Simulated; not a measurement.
C₆HNO₅W⁺, that is W(NCH)(CO)5 with one electron fewer. Total charge 1; doublet. Geometry r2SCAN-D4/def2-SVP, that of the neutral singlet; atoms count from 1.

Cartesian coordinates in Å:
```
W -0.1382 -0.2560 0.1313
N 0.7964 1.4736 -0.7570
C 1.2998 2.4047 -1.2350
H 1.7676 3.2696 -1.6788
C -1.0131 -1.8728 0.9627
O -1.5145 -2.7991 1.4392
C 0.7572 -1.4788 -1.2759
O 1.2454 -2.1786 -2.0495
C -1.0442 0.9474 1.5485
O -1.5589 1.5982 2.3472
C -1.7747 -0.0242 -1.1120
O -2.6957 0.0860 -1.7946
C 1.4886 -0.5061 1.3836
O 2.3843 -0.6638 2.0902
```

In the def2 sets W takes a core potential; there is no spin–orbit coupling.

Problem. Estimate the Mulliken populations from the PBE0/def2-TZVP orbitals of the program.

Solution. 
```csv
atom,charge (e),spin (α − β),d electrons
W1,0.53,0.86,4.52
N2,-0.12,-0.07,–
C3,0.00,0.09,–
H4,0.29,0.00,–
C5,0.10,-0.06,–
O6,-0.02,0.11,–
C7,0.06,-0.02,–
O8,-0.01,0.04,–
C9,0.06,-0.02,–
O10,-0.01,0.04,–
C11,0.06,-0.02,–
O12,-0.01,0.04,–
C13,0.06,-0.02,–
O14,-0.01,0.04,–
```
Mulliken values depend strongly on the basis.

Problem. Where does the spin sit?

Solution. Summed by element: W 0.86, N -0.07, C -0.03, H 0.00, O 0.25, of 1 unpaired in all. Largest on single atoms: W1 0.86, O6 0.11, C3 0.09.

Problem. And the Mayer bond orders between heavy atoms (over 0.3)?

Solution. W1–N2 0.44 (2.16 Å); W1–C5 1.04 (2.02 Å); W1–C7 0.86 (2.07 Å); W1–C9 0.86 (2.07 Å); W1–C11 0.86 (2.07 Å); W1–C13 0.86 (2.07 Å); N2–C3 2.81 (1.16 Å); C5–O6 2.35 (1.16 Å); C7–O8 2.39 (1.15 Å); C9–O10 2.39 (1.15 Å); C11–O12 2.39 (1.15 Å); C13–O14 2.39 (1.15 Å).
